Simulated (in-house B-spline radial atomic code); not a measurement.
Response and correlation of the fermium ion Fm⁸⁸⁺

Closed shell [Ne] 3s2. Computed with an all-electron radial atomic-structure program (B-spline basis): Dirac-Hartree-Fock, relativistic RPA (time-dependent Dirac-Hartree-Fock) for the response and second-order many-body perturbation theory for correlation, no-pair Dirac-Coulomb Hamiltonian, finite nucleus.

```
multipole (bohr³, bohr⁵, bohr⁷)   uncoupled  coupled RPA
                         dipole  0.00055429            ?
                     quadrupole  2.4055e-06   2.5166e-06
                       octupole  2.6437e-08    2.684e-08
```

Q: What is the coupled dipole polarisability?

A: 0.0006934 atomic units, +25 % against the uncoupled value.

Q: Which subshells carry the dipole polarisability?

A: 3s1/2 99.1 %, 2p3/2 0.7 %, 2p1/2 0.1 %.

Q: What does the dipole shielding factor come to?

A: The dipole shielding factor is 0.117, against the exact N/Z = 12/100 = 0.120 of the non-relativistic theorem.

Dipole polarisability at imaginary frequency:

```tsv
u (Eh)	α(iu) (bohr³)
0	0.0006934
42	0.0001809
126	6.504e-05
252	2.841e-05
420	1.605e-05
840	7.109e-06
1680	2.583e-06
4200	5.179e-07
```

Q: What dispersion coefficients follow for two such ions (the dispersion part alone)?

A: C6 = (3/π)∫α(iu)²du = 6.831e-06 hartree·bohr⁶ and C8 = 2.698e-07 hartree·bohr⁸.

Lowest J = 1 odd-parity excitations:

```json
{"energy (eV)": "253.3", "oscillator strength": "0.0422", "leading channel": "3s1/2 → p1/2", "weight": "0.999"}
{"energy (eV)": "1942.9", "oscillator strength": "0.963", "leading channel": "3s1/2 → p3/2", "weight": "0.999"}
{"energy (eV)": "7021.1", "oscillator strength": "0.269", "leading channel": "3s1/2 → p1/2", "weight": "1.0"}
{"energy (eV)": "7696.5", "oscillator strength": "0.135", "leading channel": "3s1/2 → p3/2", "weight": "1.0"}
{"energy (eV)": "9989.9", "oscillator strength": "0.0691", "leading channel": "3s1/2 → p1/2", "weight": "1.0"}
{"energy (eV)": "10327", "oscillator strength": "0.0528", "leading channel": "3s1/2 → p3/2", "weight": "1.0"}
{"energy (eV)": "11549", "oscillator strength": "0.0294", "leading channel": "3s1/2 → p1/2", "weight": "1.0"}
{"energy (eV)": "11741", "oscillator strength": "0.0262", "leading channel": "3s1/2 → p3/2", "weight": "1.0"}
```

Second-order correlation energy by the highest angular momentum of the excited pair (hartree): s -0.03955, p -0.3074, d -0.257, f -0.06003, g -0.02127, h -0.007955, i -0.003609, k -0.00187.

Q: What is the second-order correlation energy at the partial-wave limit?

A: The listed waves sum to -0.69861 hartree; extrapolating the increments as (l + 1/2)⁻⁴ gives -0.70244 hartree, -1.59 eV per electron.

Time and hardware: the run behind this took 0.9 s of wall time on one thread (processor not recorded).
